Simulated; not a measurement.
A set of 12 reactions (ligand exchange), with CCSD(T)/CBS values in kJ/mol:

```json
{"reaction": "`[F][InH2]` + `B[SiH](F)S` → `B[SiH](F)[S][InH2]` + H–F", "ΔE": "-71.4"}
{"reaction": "`N#CN[SiH2]O` + `CO[SiH2]S` → `CO[SiH2]S[SiH2]O` + `N#CN`", "ΔE": "-16.9"}
{"reaction": "`[NH2][GeH2][O]BF` + HBr → `FBBr` + `[NH2][GeH2][OH]`", "ΔE": "79.8"}
{"reaction": "`[F][In]([SH])[O][SiH3]` + `N=C(F)F` → `FC(F)=N[SiH3]` + `[OH][In]([F])[SH]`", "ΔE": "51.1"}
{"reaction": "`[BH2][AlH][BH]O` + `OCF` → `OBOCF` + `[BH2][AlH2]`", "ΔE": "-167.1"}
{"reaction": "`B[SiH2]F` + `NC(=O)S` → `BNC(=O)S` + `F[SiH3]`", "ΔE": "-152.6"}
{"reaction": "`[F][GeH2][O][GeH3]` + `CC(=O)O` → `CC(=O)[O][GeH3]` + `[OH][GeH2][F]`", "ΔE": "0.0"}
{"reaction": "`O[BH][GaH2]` + `CC(=N)S` → `CC(=N)SBO` + `[GaH3]`", "ΔE": "-87.2"}
{"reaction": "`C/C([SiH3])=N\\[SiH3]` + `[SiH3]P` → `[SiH3]P[SiH3]` + `C/C=N\\[SiH3]`", "ΔE": "-45.6"}
{"reaction": "`B[SiH2]F` + `OCF` → `BOCF` + `F[SiH3]`", "ΔE": "-160.3"}
{"reaction": "`BN1C[SiH2]1` + `N=C(F)S` → `B/N=C(/F)S` + `C1N[SiH2]1`", "ΔE": "32.3"}
{"reaction": "`C[SiH](Cl)C#CO` + `OC=S` → `C[SiH](Cl)OC=S` + `C#CO`", "ΔE": "-45.9"}
```

Gas-phase electronic energies from the program, PBE0-D4/def2-TZVP geometries. CCSD(T)/CBS is the MP2 limit (def2-TZVPP, def2-QZVPP) plus CCSD(T) − MP2 in def2-TZVPP, frozen cores. This one scheme is used for every species. Double bonds are as drawn, so ΔE can hold a change between cis and trans. DFT in def2-TZVPP. B3LYP here is the variant with VWN-RPA as its local correlation; programs differ in this. Elements past krypton have def2 core potentials. For Br, Ga, Ge, In outer-core shells are correlated without core-valence functions, which leaves a few kJ/mol of doubt a bond. Scalar relativity is left out up to krypton. One conformer a species, not always the lowest. Close contacts that the SMILES don't draw, and that count in the energies: S···B 2.08 Å in `B[SiH](F)S`; S···B 2.09 Å in `B[SiH](F)[S][InH2]`.

(1) Give the mean, mean absolute and largest difference (level minus CCSD(T)/CBS, kJ/mol) for: r2SCAN-D4, PBE0-D4, B3LYP-D4, ωB97M-V, B2PLYP, PBE0, B3LYP, HF/def2-TZVPP, SCS-MP2/def2-TZVPP, CCSD(T)/def2-TZVPP, HF/def2-QZVPP, SCS-MP2/def2-QZVPP, HF/CBS(def2), MP2/CBS(def2). (An estimate is asked.)

The largest T1 diagnostic in the set is 0.018, for `OC=S` (customary mark 0.02).

CCSD(T)/CBS is a level of theory with its own doubt, and the functionals carry their triple-zeta basis error, so these figures describe this set and don't rank the functionals.

Answers

(1) The calculation gave: 
```
             level  mean  mean absolute  largest
         r2SCAN-D4   0.1            5.5     20.4
           PBE0-D4   0.8            6.5     10.5
          B3LYP-D4   1.9            5.2     31.7
           ωB97M-V   0.4            4.2     21.0
            B2PLYP   1.7            5.8     28.3
              PBE0   2.4            6.8     18.0
             B3LYP   4.8            7.8     45.6
     HF/def2-TZVPP   5.6           12.1     43.4
SCS-MP2/def2-TZVPP  -0.3            4.8     -9.0
CCSD(T)/def2-TZVPP   0.7            2.4      5.3
     HF/def2-QZVPP   5.9           12.9     45.4
SCS-MP2/def2-QZVPP  -0.6            3.8     -7.9
      HF/CBS(def2)   5.9           13.0     45.7
     MP2/CBS(def2)  -4.4            4.7    -12.1
```

Wall-clock times of runs on species here (2 to 14 atoms): PBE0-D4/def2-TZVPP single point (45 runs), 0.15 to 7.5 s each on 2 to 4 threads, plus one NVIDIA H100 GPU for one of the runs; r2SCAN-D4/def2-TZVPP single point (45 runs), 0.5 to 10 s each on 2 to 4 threads, plus one NVIDIA H100 GPU for one of the runs; wB97M-V/def2-TZVPP single point (45 runs), 0.55 to 22 s each on 2 to 4 threads, plus one NVIDIA H100 GPU for one of the runs; CCSD(T)/def2-QZVPP single point (14 runs), 0.75 s to 3.7 min each on 2 to 4 threads, plus one NVIDIA H100 GPU for 5 of the runs; PBE0-D4/def2-TZVP relaxation (45 runs), 0.76 s to 3 min each on 2 to 4 threads, plus one NVIDIA H100 GPU for 2 of the runs; PBE0-D4/def2-TZVP vibrational analysis (38 runs), 1.2 s to 4.4 min each on 2 to 4 threads, plus one NVIDIA H100 GPU for one of the runs. They ran on various AMD EPYC, Arm Neoverse and Intel Xeon processors (where recorded). Some hosts and some GPUs were shared with other jobs. The program was a development build.
